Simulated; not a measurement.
Input (r2SCAN/def2-TZVP):

Input:
```yaml
crystal:
  periodic: [false, false, false]
  atoms:
    - {symbol: C, position_ang: [2.04632686, -0.82876351, 0.25042362]}
    - {symbol: C, position_ang: [0.59270275, -0.41626499, 0.42593406]}
    - {symbol: C, position_ang: [-0.35719699, -0.94516714, -0.65551829]}
    - {symbol: C, position_ang: [-1.63151913, -0.09305057, -0.51112430]}
    - {symbol: C, position_ang: [-1.17398048, 1.23708745, 0.15213675]}
    - {symbol: C, position_ang: [0.34482092, 1.09571119, 0.36214686]}
    - {symbol: H, position_ang: [2.43097545, -0.48099712, -0.71234796]}
    - {symbol: H, position_ang: [2.67861523, -0.40570976, 1.03421441]}
    - {symbol: H, position_ang: [2.15955035, -1.91471439, 0.28176316]}
    - {symbol: H, position_ang: [0.23707555, -0.77900898, 1.39872263]}
    - {symbol: H, position_ang: [0.10116936, -0.78000033, -1.63615705]}
    - {symbol: H, position_ang: [-0.54888258, -2.01589489, -0.56657334]}
    - {symbol: H, position_ang: [-2.11938763, 0.07271429, -1.47203932]}
    - {symbol: H, position_ang: [-2.35781552, -0.60169716, 0.12513003]}
    - {symbol: H, position_ang: [-1.41967239, 2.10689842, -0.45771217]}
    - {symbol: H, position_ang: [-1.67822533, 1.37398024, 1.11028333]}
    - {symbol: H, position_ang: [0.88680696, 1.50397382, -0.49727441]}
    - {symbol: H, position_ang: [0.70286697, 1.62314125, 1.24799846]}
basis:
  gaussian:
    orbitals: def2-TZVP
hamiltonian:
  xc: {name: r2SCAN}
relax: {f_tol: 0.003, max_steps: 100}
```

Output:

```
Functional definition: r2SCAN
integrals: 0.22 GiB planned
1608 factors; their error is unknown
0.38 GiB of the device are held for the grids
1.50 GiB of device memory are held for the factors and their scratch space
mean field: 1.48 GiB planned
mean field evaluation 1: about -6398.1628 eV, gradient 8.7e1 eV
mean field evaluation 2: about -6373.0622 eV, gradient 1.3e2 eV
mean field evaluation 4: about -6416.3802 eV, gradient 7.1e0 eV
mean field evaluation 8: about -6416.5064 eV, gradient 3.5e-1 eV
mean field evaluation 16: about -6416.4316 eV, gradient 1.4e-2 eV
mean field -6416.43162696 eV, -235.7995130771 hartree, gradient 3.6e-5 eV, S^2 0.000000; 0 other end points of the search recorded, 0 dependent functions left out
the calculation of the forces begins
reference -6416.43164071 eV, -235.7995135824 hartree; 24, 24 occupied and 234, 234 virtual orbitals, 1608 factors
relax step   1: F+E_penalty+E_count = -6416.43162696 eV  Δ(F+E_penalty+E_count) = +0.000e0 eV  max|allowed force component| = 1.059e-1 eV/Å  Δτ_max = 0.0000 Å  (34 SCF iters, accepted)
these checks for a lower state are left out or cut short: starts, cluster_reference, orbital_swaps, neighbouring_geometries, increment
integrals: 0.22 GiB planned
1608 factors; their error is unknown
0.38 GiB of the device are held for the grids
1.50 GiB of device memory are held for the factors and their scratch space
mean field: 1.48 GiB planned
mean field -6416.43324149 eV, -235.7995724099 hartree, gradient 2.3e-5 eV, S^2 0.000000; 0 other end points of the search recorded, 0 dependent functions left out
the calculation of the forces begins
reference -6416.43325524 eV, -235.7995729155 hartree; 24, 24 occupied and 234, 234 virtual orbitals, 1608 factors
relax step   2: F+E_penalty+E_count = -6416.43324149 eV  Δ(F+E_penalty+E_count) = -1.615e-3 eV  max|allowed force component| = 6.514e-2 eV/Å  Δτ_max = 0.0140 Å  (32 SCF iters, accepted)
these checks for a lower state are left out or cut short: starts, cluster_reference, orbital_swaps, neighbouring_geometries, increment
integrals: 0.22 GiB planned
1608 factors; their error is unknown
0.38 GiB of the device are held for the grids
1.50 GiB of device memory are held for the factors and their scratch space
mean field: 1.48 GiB planned
mean field evaluation 32: about -6416.4952 eV, gradient 1.7e-3 eV
mean field -6416.43368456 eV, -235.7995886925 hartree, gradient 2.3e-5 eV, S^2 0.000000; 0 other end points of the search recorded, 0 dependent functions left out
the calculation of the forces begins
reference -6416.43369832 eV, -235.7995891982 hartree; 24, 24 occupied and 234, 234 virtual orbitals, 1608 factors
relax step   3: F+E_penalty+E_count = -6416.43368456 eV  Δ(F+E_penalty+E_count) = -4.431e-4 eV  max|allowed force component| = 1.609e-2 eV/Å  Δτ_max = 0.0122 Å  (32 SCF iters, accepted)
these checks for a lower state are left out or cut short: starts, cluster_reference, orbital_swaps, neighbouring_geometries, increment
integrals: 0.22 GiB planned
1608 factors; their error is unknown
0.38 GiB of the device are held for the grids
1.50 GiB of device memory are held for the factors and their scratch space
mean field: 1.49 GiB planned
mean field -6416.43374734 eV, -235.7995909996 hartree, gradient 2.3e-5 eV, S^2 0.000000; 0 other end points of the search recorded, 0 dependent functions left out
the calculation of the forces begins
reference -6416.43376110 eV, -235.7995915053 hartree; 24, 24 occupied and 234, 234 virtual orbitals, 1608 factors
relax step   4: F+E_penalty+E_count = -6416.43374734 eV  Δ(F+E_penalty+E_count) = -6.278e-5 eV  max|allowed force component| = 8.239e-3 eV/Å  Δτ_max = 0.0056 Å  (32 SCF iters, accepted)
these checks for a lower state are left out or cut short: starts, cluster_reference, orbital_swaps, neighbouring_geometries, increment
integrals: 0.22 GiB planned
1608 factors; their error is unknown
0.38 GiB of the device are held for the grids
1.50 GiB of device memory are held for the factors and their scratch space
mean field: 1.49 GiB planned
mean field -6416.43375920 eV, -235.7995914355 hartree, gradient 2.3e-5 eV, S^2 0.000000; 0 other end points of the search recorded, 0 dependent functions left out
the calculation of the forces begins
reference -6416.43377296 eV, -235.7995919412 hartree; 24, 24 occupied and 234, 234 virtual orbitals, 1608 factors
relax step   5: F+E_penalty+E_count = -6416.43375920 eV  Δ(F+E_penalty+E_count) = -1.186e-5 eV  max|allowed force component| = 6.662e-4 eV/Å  Δτ_max = 0.0021 Å  (33 SCF iters, accepted)
integrals: 0.22 GiB planned
1608 factors; their error is unknown
0.38 GiB of the device are held for the grids
1.50 GiB of device memory are held for the factors and their scratch space
mean field: 1.49 GiB planned
mean field evaluation 64: about -6415.9582 eV, gradient 1.5e1 eV
mean field -6416.43375920 eV, -235.7995914355 hartree, gradient 2.3e-5 eV, S^2 0.000000; 1 other end points of the search recorded, 0 dependent functions left out
the calculation of the forces begins
reference -6416.43377296 eV, -235.7995919412 hartree; 24, 24 occupied and 234, 234 virtual orbitals, 1608 factors
Total energy: -6416.43377296 eV, -235.7995919412 hartree
Atom 0 at     2.040305    -0.831839     0.260745 Å, force     0.000388    -0.000072    -0.000124 eV/Å
Atom 1 at     0.589001    -0.415094     0.426138 Å, force     0.000121     0.000291    -0.000666 eV/Å
Atom 2 at    -0.352462    -0.937520    -0.662855 Å, force    -0.000180    -0.000357    -0.000185 eV/Å
Atom 3 at    -1.629656    -0.095363    -0.507008 Å, force     0.000035    -0.000267    -0.000031 eV/Å
Atom 4 at    -1.172309     1.234217     0.155975 Å, force     0.000172     0.000129     0.000166 eV/Å
Atom 5 at     0.346729     1.095139     0.350711 Å, force     0.000078     0.000391     0.000188 eV/Å
Atom 6 at     2.429691    -0.485578    -0.702274 Å, force     0.000120    -0.000001    -0.000081 eV/Å
Atom 7 at     2.670924    -0.408290     1.047276 Å, force    -0.000366    -0.000076     0.000106 eV/Å
Atom 8 at     2.151211    -1.919178     0.293886 Å, force    -0.000291     0.000142     0.000214 eV/Å
Atom 9 at     0.219745    -0.773114     1.398856 Å, force    -0.000226     0.000121    -0.000086 eV/Å
Atom 10 at     0.110913    -0.751093    -1.640043 Å, force     0.000240    -0.000097     0.000151 eV/Å
Atom 11 at    -0.536736    -2.012899    -0.591933 Å, force    -0.000052    -0.000233    -0.000279 eV/Å
Atom 12 at    -2.129555     0.069171    -1.464003 Å, force    -0.000113    -0.000124    -0.000099 eV/Å
Atom 13 at    -2.347027    -0.611440     0.136643 Å, force    -0.000192    -0.000251     0.000200 eV/Å
Atom 14 at    -1.428313     2.107794    -0.447463 Å, force    -0.000006     0.000187     0.000056 eV/Å
Atom 15 at    -1.667290     1.364663     1.122008 Å, force    -0.000082     0.000066     0.000359 eV/Å
Atom 16 at     0.881291     1.488518    -0.523281 Å, force     0.000209    -0.000186     0.000107 eV/Å
Atom 17 at     0.717768     1.634142     1.226630 Å, force     0.000145     0.000337     0.000005 eV/Å
Dipole moment:    -0.006399    -0.007005     0.018462 e Å
```
